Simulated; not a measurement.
All-electron atom: Db XXXII in [Xe] 4f14 5d(3/2: 4, 5/2: 2). Calculated with a radial shooting solver on a logarithmic mesh with Libxc functionals: Dirac Kohn-Sham, BLYP, spin-unpolarised, spherical densities, finite nucleus; Fermi nuclear charge, rms radius 5.96 fm (estimated from 0.836 A^(1/3) + 0.57 fm).

Spin-orbit splittings of the eigenvalues, e(l+1/2) - e(l-1/2), with zeta = 2 splitting/(2l+1) and mean radii in bohr:

| shell | occ. | splitting (eV) | zeta (eV) | <r> j=l-1/2 | <r> j=l+1/2 |
|---|---|---|---|---|---|
| 2p | 6 | 7573 | 5049 | 0.03592 | 0.04809 |
| 3p | 6 | 1807 | 1205 | 0.1110 | 0.1327 |
| 3d | 10 | 332.7 | 133.1 | 0.1135 | 0.1196 |
| 4p | 6 | 507.5 | 338.3 | 0.2518 | 0.2915 |
| 4d | 10 | 87.92 | 35.17 | 0.2833 | 0.2942 |
| 4f | 14 | 25.52 | 7.292 | 0.2733 | 0.2783 |
| 5p | 6 | 156.7 | 104.5 | 0.5038 | 0.5677 |
| 5d | 6 | 26.46 | 10.58 | 0.5874 | 0.6040 |

Timing: the calculation behind this took 0.19 s of wall time on one thread (processor not recorded).
